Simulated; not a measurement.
The radium ion Ra2+, [Rn]. Method: non-relativistic Kohn-Sham, exchange-only B88, spin-polarised, spherical densities, point nucleus; computed with a radial shooting solver on a logarithmic mesh with Libxc functionals. Every spin shell is full or empty, so the densities are truly spherical. Functionals are evaluated on that one density, not self-consistently. Rank these exchange functionals by their error against the exact value of the orbitals, and give that value: LDA, B88, PBE, PBEsol, revPBE, RPBE, PW86, AM05, APBE, TPSS, revTPSS, MS2, Tao-Mo, TASK, MVS.

Answer. Exact: -401.072 hartree. From best to worst, with 100 (|E| - |E exact|)/|E exact| (equal figures are ties): B88 +0.02, MVS +0.03, APBE +0.18, RPBE -0.27, revPBE -0.30, PBE -0.38, PW86 -0.47, TPSS -0.49, MS2 -0.71, Tao-Mo -0.87, revTPSS -0.94, PBEsol -1.78, TASK -1.78, AM05 -3.51, LDA -3.69.

Time and hardware: the calculation behind this took 0.42 s (wall time) on one thread (processor not recorded).
